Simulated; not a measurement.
All-electron atom: Np IX in [Hg] 5f1 6p4 (the NIST ground configuration).

Method: scalar-relativistic Kohn-Sham, PBEsol, spin-polarised, spherical densities, finite nucleus; open shells are filled with parallel spins first (spin-orbit coupling, left out, can overturn this in heavy ions); Fermi nuclear charge, rms radius 5.7436 fm; computed with a radial shooting solver on a logarithmic mesh with Libxc functionals.

Energy parts (Ry):
total: -57454.1585
kinetic: 67780.2120
electron-nucleus: -144946.9795
Hartree: 20652.6409
exchange-correlation: -940.0320

Orbitals (lengths in bohr, moments of r in powers of bohr; <r^-3> diverges for s and p1/2):
[
 {"orbital": "1s up", "occ.": "1", "eigenvalue (Ry)": "-8753.521", "<r^2>": "0.0002542", "<1/r>": "124.9", "<r^-3>": "-", "<r^4>": "1.852e-07"},
 {"orbital": "1s down", "occ.": "1", "eigenvalue (Ry)": "-8753.512", "<r^2>": "0.0002542", "<1/r>": "124.9", "<r^-3>": "-", "<r^4>": "1.852e-07"},
 {"orbital": "2s up", "occ.": "1", "eigenvalue (Ry)": "-1650.458", "<r^2>": "0.003791", "<1/r>": "29.46", "<r^-3>": "-", "<r^4>": "0.00002523"},
 {"orbital": "2s down", "occ.": "1", "eigenvalue (Ry)": "-1650.453", "<r^2>": "0.003791", "<1/r>": "29.46", "<r^-3>": "-", "<r^4>": "0.00002523"},
 {"orbital": "2p up", "occ.": "3", "eigenvalue (Ry)": "-1368.669", "<r^2>": "0.003406", "<1/r>": "24.49", "<r^-3>": "49710", "<r^4>": "0.00002318"},
 {"orbital": "2p down", "occ.": "3", "eigenvalue (Ry)": "-1368.662", "<r^2>": "0.003406", "<1/r>": "24.49", "<r^-3>": "49710", "<r^4>": "0.00002318"},
 {"orbital": "3s up", "occ.": "1", "eigenvalue (Ry)": "-424.4713", "<r^2>": "0.02428", "<1/r>": "10.85", "<r^-3>": "-", "<r^4>": "0.0008890"},
 {"orbital": "3s down", "occ.": "1", "eigenvalue (Ry)": "-424.4559", "<r^2>": "0.02427", "<1/r>": "10.85", "<r^-3>": "-", "<r^4>": "0.0008889"},
 {"orbital": "3p up", "occ.": "3", "eigenvalue (Ry)": "-346.4112", "<r^2>": "0.02612", "<1/r>": "9.456", "<r^-3>": "12110", "<r^4>": "0.001067"},
 {"orbital": "3p down", "occ.": "3", "eigenvalue (Ry)": "-346.3949", "<r^2>": "0.02612", "<1/r>": "9.456", "<r^-3>": "12110", "<r^4>": "0.001067"},
 {"orbital": "3d up", "occ.": "5", "eigenvalue (Ry)": "-279.5253", "<r^2>": "0.02177", "<1/r>": "8.763", "<r^-3>": "1333", "<r^4>": "0.0008249"},
 {"orbital": "3d down", "occ.": "5", "eigenvalue (Ry)": "-279.5115", "<r^2>": "0.02177", "<1/r>": "8.764", "<r^-3>": "1333", "<r^4>": "0.0008249"},
 {"orbital": "4s up", "occ.": "1", "eigenvalue (Ry)": "-114.9855", "<r^2>": "0.1118", "<1/r>": "4.743", "<r^-3>": "-", "<r^4>": "0.01786"},
 {"orbital": "4s down", "occ.": "1", "eigenvalue (Ry)": "-114.9701", "<r^2>": "0.1118", "<1/r>": "4.743", "<r^-3>": "-", "<r^4>": "0.01786"},
 {"orbital": "4p up", "occ.": "3", "eigenvalue (Ry)": "-89.47060", "<r^2>": "0.1308", "<1/r>": "4.163", "<r^-3>": "3204", "<r^4>": "0.02490"},
 {"orbital": "4p down", "occ.": "3", "eigenvalue (Ry)": "-89.45555", "<r^2>": "0.1307", "<1/r>": "4.163", "<r^-3>": "3204", "<r^4>": "0.02489"},
 {"orbital": "4d up", "occ.": "5", "eigenvalue (Ry)": "-64.10252", "<r^2>": "0.1424", "<1/r>": "3.762", "<r^-3>": "322.3", "<r^4>": "0.03116"},
 {"orbital": "4d down", "occ.": "5", "eigenvalue (Ry)": "-64.08607", "<r^2>": "0.1424", "<1/r>": "3.762", "<r^-3>": "322.4", "<r^4>": "0.03114"},
 {"orbital": "4f up", "occ.": "7", "eigenvalue (Ry)": "-37.36360", "<r^2>": "0.1408", "<1/r>": "3.421", "<r^-3>": "72.42", "<r^4>": "0.03515"},
 {"orbital": "4f down", "occ.": "7", "eigenvalue (Ry)": "-37.34348", "<r^2>": "0.1407", "<1/r>": "3.422", "<r^-3>": "72.44", "<r^4>": "0.03510"},
 {"orbital": "5s up", "occ.": "1", "eigenvalue (Ry)": "-31.99692", "<r^2>": "0.4732", "<1/r>": "2.155", "<r^-3>": "-", "<r^4>": "0.3127"},
 {"orbital": "5s down", "occ.": "1", "eigenvalue (Ry)": "-31.94243", "<r^2>": "0.4726", "<1/r>": "2.156", "<r^-3>": "-", "<r^4>": "0.3116"},
 {"orbital": "5p up", "occ.": "3", "eigenvalue (Ry)": "-23.99805", "<r^2>": "0.5986", "<1/r>": "1.863", "<r^-3>": "779.6", "<r^4>": "0.5080"},
 {"orbital": "5p down", "occ.": "3", "eigenvalue (Ry)": "-23.93328", "<r^2>": "0.5970", "<1/r>": "1.865", "<r^-3>": "781.6", "<r^4>": "0.5046"},
 {"orbital": "5d up", "occ.": "5", "eigenvalue (Ry)": "-15.61016", "<r^2>": "0.8099", "<1/r>": "1.564", "<r^-3>": "65.66", "<r^4>": "0.9690"},
 {"orbital": "5d down", "occ.": "5", "eigenvalue (Ry)": "-15.52444", "<r^2>": "0.8042", "<1/r>": "1.569", "<r^-3>": "66.12", "<r^4>": "0.9536"},
 {"orbital": "6s up", "occ.": "1", "eigenvalue (Ry)": "-10.92157", "<r^2>": "1.977", "<1/r>": "0.9954", "<r^-3>": "-", "<r^4>": "5.344"},
 {"orbital": "6s down", "occ.": "1", "eigenvalue (Ry)": "-10.73168", "<r^2>": "1.970", "<1/r>": "0.9996", "<r^-3>": "-", "<r^4>": "5.329"},
 {"orbital": "6p up", "occ.": "3", "eigenvalue (Ry)": "-8.60097", "<r^2>": "2.625", "<1/r>": "0.8502", "<r^-3>": "180.1", "<r^4>": "9.447"},
 {"orbital": "6p down", "occ.": "1", "eigenvalue (Ry)": "-8.40213", "<r^2>": "2.641", "<1/r>": "0.8489", "<r^-3>": "179.8", "<r^4>": "9.607"},
 {"orbital": "5f up", "occ.": "1", "eigenvalue (Ry)": "-7.77828", "<r^2>": "1.468", "<1/r>": "1.138", "<r^-3>": "8.813", "<r^4>": "3.491"},
 {"orbital": "5f down", "occ.": "0", "eigenvalue (Ry)": "-7.63909", "<r^2>": "1.447", "<1/r>": "1.148", "<r^-3>": "9.020", "<r^4>": "3.409"}
]

The highest occupied level is 5f up at -105.83 eV. Spin moment in Bohr magnetons: 3. The electron density at the nucleus is 7.457e+06 e/bohr^3 (large components only). Summed over all electrons, <r^2> = 33.39 bohr^2, which gives a Langevin (diamagnetic) susceptibility term of -26.4 x 10^-6 cm^3/mol. For comparison, the ionisation energy in NIST's Atomic Spectra Database is 121 eV (theoretical). In exact Kohn-Sham theory the highest level is minus the ionisation energy; the functional's error, spin-orbit coupling or QED terms that a run lacks, the filling of open shells and the uncertainty of a tabulated value can all part the two. The density falls to 0.001 e/bohr^3 at r = 2.94 bohr. The spin density at the nucleus is -36.69 e/bohr^3 (1s -4.50, 2s 0.91, 3s -1.63, 4s 3.23, 5s -11.12, 6s -23.57).

Time and hardware: the run behind this took 0.29 s on one thread (processor not recorded).
